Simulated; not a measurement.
The gradient vanishes at this geometry of W(O)F4 (point group C2).

```xyz
6

W     -0.0138     0.0118    -0.0574
O      0.4104    -0.3519     1.7095
F     -1.4746     0.9692    -0.7117
F      0.6933     1.6852     0.5370
F      0.9223    -0.4956    -1.5887
F     -0.5377    -1.8187     0.1112
```
Charge 0, spin multiplicity 3.

Problem. A frequency calculation with PBE/def2-TZVP with def2 ECPs, unrestricted follows. What does it show?

Solution. Minimum. Vibrational wavenumbers (cm⁻¹): 95, 112, 154, 164, 190, 224, 224, 545, 599, 643, 680, 726. At this level the state lies 75.7 kcal/mol above the end found at multiplicity 1, which is a C3v trigonal bipyramid with O axial, not the square pyramid (C4v) known for the ground-state molecule. At this point <S²> = 2.00. Spin–orbit coupling is left out, which matters for heavy atoms.
